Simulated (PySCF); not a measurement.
Isomers of C5H6N2, one conformer each; single-point electronic energies without zero-point terms and without any empirical dispersion term.

Level: wB97X-D/pcSseg-2 in PySCF, non-relativistic, each on one gas-phase PBE0-D3(BJ)/def2-TZVP geometry that isn't relaxed in the solvent. The solvent is an IEF-PCM continuum (van der Waals radii × 1.2). Specific hydrogen bonds and non-electrostatic terms are outside this model.

| isomer | relative energy, gas (kJ/mol) | dipole (D) |
| --- | --- | --- |
| `c1ccnc(c1)N` | 0.0 | 2.00 |
| `Nc1cccnc1` | 29.8 | 3.29 |

Q: How do the relative energies look in chloroform (ε = 4.711)?

A: 
```json
{"isomer": "`c1ccnc(c1)N`", "relative energy, solvent (kJ/mol)": "0.0", "E(solvent) − E(gas) (kJ/mol)": "-21.3", "dipole in solvent (D)": "2.57"}
{"isomer": "`Nc1cccnc1`", "relative energy, solvent (kJ/mol)": "25.9", "E(solvent) − E(gas) (kJ/mol)": "-25.2", "dipole in solvent (D)": "4.18"}
```

The order is unchanged. `Nc1cccnc1` gains most from the continuum, and it has the largest gas-phase dipole. The gains span 3.9 kJ/mol, the gas-phase energies 29.8 kJ/mol.

Run times: 4 timed runs behind this (wB97X-D/pcSseg-2 NMR shielding; inputs of 13 atoms) needed 58 to 71 s of wall time each, on one thread of Arm Neoverse V2 or Intel Xeon Platinum 8375C. The hosts were shared with other jobs.
